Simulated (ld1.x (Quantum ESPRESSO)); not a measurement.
Building the PAW potential for zirconium (LDA (PZ), scalar-relativistic).

ld1.x (Quantum ESPRESSO) 7.5 input, shortened:

```
&input
   title='Zr', zed=40., rel=1, dft='PZ', iswitch=3,
   config='[Kr] 4d2 5s2 5p0'
 /
 &inputp
   pseudotype=3, lpaw=.true., tm=.true., lloc=-1, rcloc=2.00,
   nlcc=.true.,
   which_augfun='PSQ', rmatch_augfun_nc=.true.
 /
6
4S  1  0   2.00   0.00  2.05  2.40  0.0
5S  2  0   2.00   0.00  2.05  2.40  0.0
4P  2  1   6.00   0.00  2.30  2.70  0.0
5P  3  1   0.00   0.00  2.30  2.70  0.0
4D  3  2   2.00   0.00  1.40  1.48  0.0
4D  3  2   0.00   0.50  1.40  1.48  0.0
 &test
   configts(1)='4s2 4p6 4d2 5s2 5p0'
 /
```

What the tests gave:

- Configuration tests: test run stopped at test 4 of 9 (negative rho), 1 before it not solved; not counted: 4s2 4p6 4d1 5s0 5p0 (solver errors, printed error -645 eV)
- Lowest eigenvalue of the overlap operator: -1.46 (p channel); it is negative, so in a basis up to 400 Ry S is not positive definite and the file is unfit for use
- Density cutoff estimated by the generator: 220 Ry

The ghost test of this file was not conclusive. Its overlap operator is not positive definite in a basis up to 400 Ry (lowest eigenvalue p -1.46), so the file is unfit for use: the generalised eigenproblem breaks down once the basis is large enough, and its test numbers describe a broken file.

Generation and tests took about 1.6 s on one core of a shared server CPU.
